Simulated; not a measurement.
Reactions of `C=C[SiH2]S[SiH](Cl)Cl`.

Gas-phase electronic energies from the program, PBE0-D4/def2-TZVP geometries. CBS: MP2 limit from def2 TZ/QZ plus the TZ coupled-cluster correction, frozen cores. This one scheme is used for every species, atoms too. Functionals use def2-TZVPP. No spin–orbit coupling; open shells (•) take unrestricted orbitals. Spin–orbit coupling would lower the free atoms: a little for C, Cl, S, Si. Elements past krypton have def2 core potentials. Bonds to I are less sure, by a few kJ/mol each and by 10 to 20 or more in all where they break to atoms, as the def2 sets lack core-valence functions. Each species was taken in one conformer, which may not be the lowest.

```csv
reaction,CCSD(T)/CBS(def2) (kJ/mol)
`C=C[SiH2]S[SiH](Cl)Cl` + `O[SiH2]F` → `C=C[SiH2]O[SiH2]F` + `S[SiH](Cl)Cl`,-36
`C=C[SiH2]S[SiH](Cl)Cl` + HCl → `Cl[SiH2]S[SiH](Cl)Cl` + `C=C`,-85
`C=C[SiH2]S[SiH](Cl)Cl` + `N[SiH3]` → `[SiH3]N[SiH](Cl)Cl` + `C=C[SiH2]S`,-7
`C=C[SiH2]S[SiH](Cl)Cl` + H₂O → `O[SiH2]S[SiH](Cl)Cl` + `C=C`,?
`C=C[SiH2]S[SiH](Cl)Cl` + CH₃SH → `CS[SiH](Cl)Cl` + `C=C[SiH2]S`,5
`C=C[SiH2]S[SiH](Cl)Cl` + HI → `C=C[SiH2]I` + `S[SiH](Cl)Cl`,?
`C=C[SiH2]S[SiH](Cl)Cl` + `O[SiH2]O` → `O[SiH2]O[SiH](Cl)Cl` + `C=C[SiH2]S`,-56
`C=C[SiH2]S[SiH](Cl)Cl` + H₂S → `C=C[SiH2]S` + `S[SiH](Cl)Cl`,13
`C=C[SiH2]S[SiH](Cl)Cl` → 2 C• + 2 Cl• + 6 H• + S• + 2 Si•,4676
`C=C[SiH2]S[SiH](Cl)Cl` + `[AlH2][SH]` → `C=C[SiH2][S][AlH2]` + `S[SiH](Cl)Cl`,?
```

Fill in the missing values. (An estimate is asked.)

The program gave: `C=C[SiH2]S[SiH](Cl)Cl` + H₂O → `O[SiH2]S[SiH](Cl)Cl` + `C=C`: -90.5 kJ/mol; `C=C[SiH2]S[SiH](Cl)Cl` + HI → `C=C[SiH2]I` + `S[SiH](Cl)Cl`: -18.3 kJ/mol; `C=C[SiH2]S[SiH](Cl)Cl` + `[AlH2][SH]` → `C=C[SiH2][S][AlH2]` + `S[SiH](Cl)Cl`: +6.2 kJ/mol.

Largest T1 diagnostic: 0.012, for Si•.

Wall times of runs on species here (2 to 13 atoms): PBE0-D4/def2-TZVPP single point (21 runs), 0.2 to 9.5 s each on 2 to 4 threads, plus one NVIDIA H100 GPU for 5 of the runs; PBE0-D4/def2-TZVP vibrational analysis (16 runs), 0.8 s to 8.4 min each on 2 to 4 threads, plus one NVIDIA H100 GPU for one of the runs. They ran on various AMD EPYC, Arm Neoverse and Intel Xeon processors (where recorded). Some hosts and some GPUs were shared, so the times are rough. The program was a development build.
